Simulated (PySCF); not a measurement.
Relativistic effects on the NMR shieldings of SMILES C(=C)=CBr, C$_{3}$H$_{3}$Br

Numbering as in the mapped SMILES `[CH2:1]=[C:2]=[CH:3][Br:4]`. Each H is labelled by its parent atom.

Calculated values (PySCF 2.14 with density-fitted X2C routines): GIAO shieldings, PBE/pcSseg-1 (x2c-TZVPall-2c with s functions decontracted on Br), isolated molecule, Gaussian nuclear model, structure from PBE0-D3(BJ)/def2-SVP.

Equivalent atoms are averaged.

Isotropic shieldings, spin-free X2C:
```csv
atoms,σ (ppm)
Br4,2058
C1,93.4
C2,-41.1
C3,83.5
H(C1),25.84
H(C3),25.07
```

**Question.** Give the shieldings of the two-component calculation and the changes.

**Answer.** 
| atoms | place against the nearest atom past Zn | spin change | σ, full (ppm) |
| --- | --- | --- | --- |
| Br4 | itself | +319 | 2377 |
| C1 | 3 bonds away | 0.0 | 93.4 |
| C2 | 2 bonds away | +1.0 | -40.1 |
| C3 | bonded | +16.9 | 100.5 |
| H(C1) | 4 bonds away | +0.35 | 26.19 |
| H(C3) | 2 bonds away | +0.01 | 25.08 |

Spin change: spin–orbit X2C less spin-free X2C; at a heavy nucleus it also holds the spin-dependent field terms, which shield all compounds of the element alike (a few ppm at F already). Among H and C the largest spin change is at C3 (bonded): shielded by 16.9 ppm, so its chemical shift falls against a spin-free estimate.

**Question.** How much does spin–orbit coupling lower the total energy, and what happens to the HOMO–LUMO gap?

**Answer.** With screened-nuclear spin–orbit coupling the energy falls by 2.1 eV, nearly all of it in the cores of the heavy atoms; the gap goes from 4.04 to 4.03 eV.

Of two timed runs behind this (inputs of 7 atoms), the shorter took 6.4 s of wall time and the longer 19 s, on one thread of Arm Neoverse V1. The hosts were shared with other jobs, which can slow a run.
